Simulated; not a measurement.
Species: In III. Configuration: [Kr] 4d10 5s0.75 4f0.25 (fractional occupations, a model configuration). Method: Dirac Kohn-Sham, PBE, spin-unpolarised, spherical densities, finite nucleus; open shells fill j = l - 1/2 first; Fermi nuclear charge, rms radius 4.6156 fm; computed with a radial shooting solver on a logarithmic mesh with Libxc functionals.

Normalised radial functions P(r) = r R(r) (large component), r in bohr:

r           4d5/2    5s1/2
0.004961   0.0001   0.0648
0.005822   0.0002   0.0717
0.006832   0.0004   0.0786
0.007954   0.0006   0.0848
0.009334   0.0009   0.0907
0.01095    0.0014   0.0953
0.01275    0.0021   0.0979
0.01496    0.0033   0.0979
0.01756    0.0051   0.0942
0.02061    0.0079   0.0856
0.02399    0.0117   0.0722
0.02815    0.0177   0.0517
0.03304    0.0265   0.0243
0.03846    0.0384  -0.0076
0.04514    0.0559  -0.0459
0.05297    0.0801  -0.0860
0.06216    0.1126  -0.1230
0.07236    0.1525  -0.1495
0.08492    0.2047  -0.1611
0.09965    0.2669  -0.1489
0.116      0.3327  -0.1111
0.1361     0.4034  -0.0438
0.1598     0.4662   0.0441
0.1875     0.5080   0.1367
0.2183     0.5141   0.2080
0.2561     0.4700   0.2413
0.3006     0.3628   0.2123
0.3499     0.1995   0.1220
0.4106    -0.0282  -0.0247
0.4819    -0.2910  -0.1889
0.5655    -0.5549  -0.3213
0.6583    -0.7719  -0.3741
0.7725    -0.9304  -0.3240
0.9066    -0.9964  -0.1658
1.055     -0.9729   0.0555
1.239     -0.8747   0.3134
1.453     -0.7283   0.5428
1.706     -0.5625   0.6995
1.986     -0.4093   0.7586
2.33      -0.2694   0.7250
2.734     -0.1609   0.6132
3.183     -0.0889   0.4671
3.736     -0.0419   0.3090
4.384     -0.0169   0.1767
5.144     -0.0057   0.0855
5.989     -0.0017   0.0365
7.028     -0.0004   0.0121
8.248     -0.0001   0.0031
9.601     0.0000   0.0007
11.27     0.0000   0.0001
13.22     0.0000   0.0000
15.52     0.0000   0.0000
18.06     0.0000   0.0000
21.2      0.0000   0.0000

4d5/2: eigenvalue -37.748 eV, 1 radial node at r = 0.403 bohr, <r> = 1.17 bohr, 90 % of the charge inside 1.82 bohr. 5s1/2: eigenvalue -24.823 eV, 4 radial nodes at r = 0.0372, 0.148, 0.401, 1.02 bohr, <r> = 2.32 bohr, 90 % of the charge inside 3.38 bohr.

Run time: the calculation behind this needed 0.11 s of wall time on one thread (processor not recorded).
